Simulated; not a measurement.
Input (RI-MP2/def2-TZVPPD): A basis named .json is the Basis Set Exchange file of that set.

Input:
```yaml
crystal:
  periodic: [false, false, false]
  atoms:
    - {symbol: Mg, position_ang: [-0.00000000, -0.00000000, -1.24137164]}
    - {symbol: Cl, position_ang: [0.00000000, 0.00000000, 0.87626233]}
basis:
  gaussian:
    orbitals: def2-TZVPPD.json
    fitting: {mean_field: def2-universal-jkfit, correlation: def2-TZVPPD-RIFIT.json}
total_charge: 1
magnetization: {spin_polarized: false}
correlation: {method: mp2, electrons: outside_noble_gas}
```

Output:

```
WARN dft: RAYON_NUM_THREADS=1 ignored (pool sized by the plan → 1); use --threads N
Functional definition: HF
integrals: 0.02 GiB planned
240 factors; integrals over basis functions are off by at most 1.4e0 eV
240 factors; integrals over basis functions are off by at most 1.2e0 eV
mean field: 0.11 GiB planned
mean field evaluation 1: about -17926.6790 eV, gradient 3.5e1 eV
mean field evaluation 2: about -17929.3116 eV, gradient 1.8e1 eV
mean field evaluation 4: about -17929.8969 eV, gradient 2.9e-1 eV
mean field -17929.89751726 eV, -658.9115804381 hartree, gradient 1.0e-6 eV, S^2 0.000000; 0 other end points of the search recorded, 0 dependent functions left out
10 core orbitals not correlated
reference -17929.89751726 eV, -658.9115804381 hartree; 4, 4 occupied and 72, 72 virtual orbitals, 240 factors
second order -5.58938566 eV of doubles, -0.00000000 eV of singles
Total energy: -17935.48690292 eV, -659.1169865727 hartree
```
